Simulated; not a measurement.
Stepwise reaction of `CBN[SiH2]C` with hydrogen, as a gas-phase model of exchange steps in deposition or etching. ΔE in kJ/mol; ΔG adds harmonic PBE0-D4 terms to CCSD(T)/CBS, at 1 bar.

Calculated with an electronic-structure code (gas phase, PBE0-D4/def2-TZVP geometries, no zero-point term in ΔE). CCSD(T)/CBS is the MP2 limit (def2-TZVPP, def2-QZVPP) plus CCSD(T) − MP2 in def2-TZVPP, frozen cores. This one scheme is used for every species. Functionals use def2-TZVPP. B3LYP here is the variant with VWN-RPA as its local correlation; programs differ in this. Each species was taken in one conformer, which may not be the lowest.

```csv
step,reaction,PBE-D4,B3LYP-D4,ωB97M-V,CCSD(T)/CBS,ΔG(600 K)
1,`CBN[SiH2]C` + H₂ → `BN[SiH2]C` + CH₄,-19.0,-25.1,-23.0,-23.2,-21.9
```

(1) Give the row of step 2, `BN[SiH2]C` + H₂ → `BN[SiH3]` + CH₄. (Best estimate.)

(2) By hand: ΔE of the 2 steps together at CCSD(T)/CBS.

## Answers

(1) Computed: 
| step | reaction | PBE-D4 | B3LYP-D4 | ωB97M-V | CCSD(T)/CBS | ΔG(600 K) |
| --- | --- | --- | --- | --- | --- | --- |
| 2 | `BN[SiH2]C` + H₂ → `BN[SiH3]` + CH₄ | -18.3 | -23.9 | -20.5 | -20.5 | -15.5 |

(2) (-23.2) + (-20.5) = -43.7 kJ/mol, or -21.9 kJ/mol a step.

In ΔE the steps differ by no more than 2.7 kJ/mol. All are downhill at CCSD(T)/CBS. ΔG lies between -21.9 and -15.5 kJ/mol a step. PBE-D4 differs from CCSD(T)/CBS by 2.2 to 4.2 kJ/mol a step. Isolated molecules leave out the surface, adducts and barriers. Largest T1 diagnostic: 0.012.

Wall-clock times of runs on species here (2 to 15 atoms): PBE0-D4/def2-TZVPP single point (5 runs), 0.05 to 5 s each; PBE0-D4/def2-TZVP vibrational analysis (5 runs), 0.15 s to 3.8 min each. They ran on 2 to 4 threads of Arm Neoverse V2 (where recorded). Some hosts were shared, so the times are rough. The program was a development build.
